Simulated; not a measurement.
Saddle point of C2H10BN, singlet (C₂H₈BN ([BH2][N]([CH3])[CH3]) + H₂ → C₂H₇N (CNC) + BH₃ (still joined by a long B–N bond); bonds formed: B1–H8, N2–H7; bonds broken: H7–H8; bonds weakened to dative contacts: B1–N2), PBE0-D4/def2-TZVP structure:

```
14
angstrom
B 0.0994 -0.2200 1.4031
N 0.1544 -0.0324 -0.1437
C -0.6026 -0.9628 -0.9435
C 0.1490 1.3217 -0.6384
H 0.0853 0.7943 2.0412
H -0.5472 -1.1554 1.7816
H 1.2313 -0.4931 0.6782
H 1.3924 -0.6669 1.6117
H -0.4396 -1.9817 -0.5894
H -1.6839 -0.7617 -0.8960
H -0.2928 -0.9116 -1.9924
H 0.4513 1.3500 -1.6903
H 0.8483 1.9332 -0.0665
H -0.8456 1.7862 -0.5556
```

Energies are electronic, without zero-point energy. Barriers and step energies count from the start structure reached by relaxing down the imaginary mode; all methods use the PBE0-D4 structures, on which another method's saddle can fall below an end. Program: an electronic-structure code. Basis: def2-TZVPP, with def2-QZVPP for the basis limit. Cores are frozen in the correlated methods. B3LYP uses VWN-RPA correlation. Extrapolation: Hartree–Fock as exp(−7.88 √X), correlation as X^−2.97.

| method | barrier (eV) | step energy (eV) |
| --- | --- | --- |
| SPW92 | 1.098 | -0.433 |
| PBE-D4 | 1.470 | -0.144 |
| BLYP-D4 | 1.762 | 0.048 |
| r2SCAN-D4 | ? | -0.167 |
| B97M-V | 1.689 | -0.150 |
| PBE0-D4 | ? | -0.228 |
| B3LYP-D4 | 1.779 | -0.039 |
| r2SCAN0-D4 | 1.610 | -0.228 |
| BHLYP-D4 | 1.877 | -0.114 |
| CAM-B3LYP-D4 | 1.752 | -0.124 |
| wB97X-V | 1.704 | -0.186 |
| wB97M-V | 1.724 | -0.158 |
| B2PLYP | ? | -0.066 |
| PBE-QIDH | 1.626 | -0.256 |
| RPA on PBE | 1.838 | -0.129 |
| HF | 2.297 | 0.023 |
| MP2 | 1.742 | -0.160 |
| CCSD | 1.856 | -0.172 |
| CCSD(T) | 1.801 | -0.168 |

Fill in the withheld barriers. (An estimate is asked for; the value comes from the calculation.)

Computed: B2PLYP 1.804; PBE0-D4 1.530; r2SCAN-D4 1.578 eV. Each is the energy of the saddle less that of the start structure, by the same method.

For comparison, the barrier by CCSD(T) at an estimated basis limit (MP2 extrapolated from triple and quadruple zeta, plus CCSD(T) − MP2 in triple zeta) is 1.789 eV.

The T1 diagnostic stays at or below 0.013.

Labels in which every atom is bracketed show which atoms are joined, not bond orders.

For scale, one of the runs: CCSD(T)/def2-TZVPP, 264 basis functions, launched by `dft run in.yaml --threads 4 --pin off --events-out ev --progress --plain --max-ram 9574MiB`. Time: 2.4 min of wall clock on 4 CPU threads of an Arm Neoverse V1; the host was shared. Peak host memory: 6.8 GiB.
